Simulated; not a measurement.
Values are calculated unless marked as measured or tabulated.
Correlation energies from several functionals, in hartree. Species: Cl2+ [Ne] 3s2 3p3; Rh4+ [Kr] 4d5; Rf2+ [Rn] 5f14 7s2; Rf2+ [Rn] 5f14 7s2; Fe3+ [Ar] 3d5. Level of theory: non-relativistic Kohn-Sham, PBE, spin-polarised, spherical densities, point nucleus (a radial shooting solver on a logarithmic mesh with Libxc functionals). Every spin shell is full or empty, so the densities are truly spherical. Functionals are evaluated on that one density, not self-consistently.

| functional | Cl2+ | Rh4+ | Rf2+ | Rf2+ | Fe3+ |
|---|---|---|---|---|---|
| PW92 | -1.1953 | -3.9656 | -11.119 | -11.119 | -2.0229 |
| PZ | -1.1892 | -3.9569 | -11.135 | -11.135 | -2.0109 |
| Wigner | -0.70539 | -2.1125 | -5.5505 | -5.5505 | -1.1359 |
| Chachiyo | -1.1713 | -3.9082 | -11.010 | -11.010 | -1.9840 |
| PBE | -0.55402 | -2.1588 | -6.6931 | -6.6931 | -1.0264 |
| PBEsol | -0.65103 | -2.4511 | -7.4487 | -7.4487 | -1.1810 |
| PW91 | -0.61245 | -2.3433 | -7.1599 | -7.1599 | -1.1228 |
| AM05 | -1.0837 | -3.6891 | -10.537 | -10.537 | -1.8581 |
| OP (B88) | -0.57970 | -2.0069 | -5.6234 | -5.6234 | -1.0195 |
| TPSS | -0.56011 | -2.1607 | -6.6905 | -6.6905 | -1.0304 |
| revTPSS | -0.57392 | -2.1854 | -6.7379 | -6.7379 | -1.0471 |
| SCAN | -0.55292 | -2.1415 | -6.7678 | -6.7678 | -1.0187 |
| r2SCAN | -0.55830 | -2.1573 | -6.7707 | -6.7707 | -1.0260 |
| Tao-Mo | -0.50802 | -2.0786 | -6.5757 | -6.5757 | -0.96922 |

Run times: 5 timed runs behind this took 0.16 to 0.45 s of wall time each (median 0.23 s), on one thread (processor not recorded).
